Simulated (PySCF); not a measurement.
**Telling isomers of C₈H₈O apart by NMR**

Computational details: couplings computed with B3LYP/pcJ-1 (spin–dipole term left out of most H,H and C,H couplings), PBE0/pcSseg-1 with gauge-including orbitals, structure optimised with PBE0-D3(BJ)/def2-SVP, in PySCF 2.14.0 with density-fitted response routines (non-relativistic, no solvent, equivalent nuclei averaged, single conformer).

Chemical shifts δ = σref − σ; 1H (σref 31.27), 13C (σref 184.41) vs TMS, all at this level. Multiplet labels drop J under 1 Hz and among equivalent protons, and merge close values. Unscaled 3J(H,H) run several per cent high. Shifts are as computed. Against solution values, carbons near 30 ppm lie about +2 ppm off and those near 130 ppm about +5 ppm. Of 1313 compounds with measured shifts, 239 miss one by over three times the rms of a fit or turn the order of signals round; such compounds aren't used in these exercises.

(1) Tabulate the signals of `O=CCc1ccccc1`, `Cc1cccccc1=O` and their relative energies.

(2) What is the quickest way to tell O=CCc1ccccc1 from Cc1cccccc1=O?

Answers

(1) 
```json
{"SMILES": "O=CCc1ccccc1", "carbon types": "1×C 6×CH 1×CH2", "δC": "200.5, 136.8, 136.0, 134.9, 133.3, 55.5", "δH": "9.38 (t, 1H), 7.54 (m, 2H), 7.44 (m, 1H), 7.38 (m, 2H), 3.37 (d, 2H)", "E rel. (kcal/mol)": "0.0"}
{"SMILES": "Cc1cccccc1=O", "carbon types": "2×C 5×CH 1×CH3", "δC": "185.7, 165.3, 149.5, 140.5, 139.5, 138.4, 137.9, 27.5", "δH": "7.25 (m, 1H), 7.06 (m, 1H), 7.06 (m, 1H), 6.92 (m, 1H), 6.88 (m, 1H), 2.22 (t, 3H)", "E rel. (kcal/mol)": "15.3"}
```

Energies are electronic energies at PBE0/pcSseg-1 on these geometries, without zero-point or thermal terms, each for the one conformer computed, which needn't be the lowest.

(2) Count the carbon signals: 6 against 8. The first has an sp3 CH2 α to a carbonyl at 55.5 ppm, the second a methyl carbon on an unsaturated ring (CH3) at 27.5 ppm. Their most deshielded carbons lie at 200.5 and 185.7 ppm. In the proton spectra the most deshielded non-exchanging signals are 9.38 (t, J = 3.5 Hz, 1H) and 7.25 (m, 1H).

Wall times with 17 atoms in the input: PBE0/pcSseg-1 NMR shielding (2 runs), 25 to 28 s each; B3LYP/pcJ-1 indirect spin-spin coupling (2 runs), 70 to 85 s each. They ran on one thread (processor not recorded). The times give a sense of scale, and aren't a controlled comparison.
